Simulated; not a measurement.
Reaction (substitution at a C–C bond): `C/C=N\C[TeH]` + `NB(N)O` → `COB(N)N` + `C=NC[TeH]`

Program: an electronic-structure code. Geometries: PBE0-D4/def2-TZVP. ΔE: electronic, gas phase. CCSD(T)/CBS is the MP2 limit (def2-TZVPP, def2-QZVPP) plus CCSD(T) − MP2 in def2-TZVPP, frozen cores. DFT in def2-TZVPP. Elements past krypton have def2 core potentials. For Te outer-core shells are correlated without core-valence functions, which leaves a few kJ/mol of doubt a bond. Each species was taken in one conformer, which may not be the lowest.

```json
{"level": "PBE0-D4", "ΔE (kJ/mol)": "63.3"}
{"level": "CCSD/CBS(def2)", "ΔE (kJ/mol)": "65.4"}
```

Task: What does CCSD(T)/CBS give? (Best estimate.)

Result: The calculation gave: +65.6 kJ/mol. The listed levels differ from it by -2.3, -0.2 kJ/mol.

Largest T1 diagnostic among the species: 0.012.

From PBE to PBE0 (25 % exact exchange), in def2-TZVPP and without D4, ΔE moves by +4.4 kJ/mol. In def2-TZVPP, CCSD(T) changes the Hartree–Fock value by +7.5 kJ/mol (the triples alone add +0.2 kJ/mol) and MP2 changes it by +14.6 kJ/mol.

CCSD(T)/CBS has its own doubt, a few kJ/mol and more with outer-core shells, so smaller differences from it don't rank the levels.

Wall times of runs on species here (9 to 12 atoms): PBE0-D4/def2-TZVPP single point (4 runs), 1.9 to 21 s each; CCSD(T)/def2-TZVPP single point (4 runs), 74 s to 15 min each. They ran on 2 to 4 threads of various AMD EPYC and Arm Neoverse processors (where recorded). Some hosts were shared, and the program was a development build.
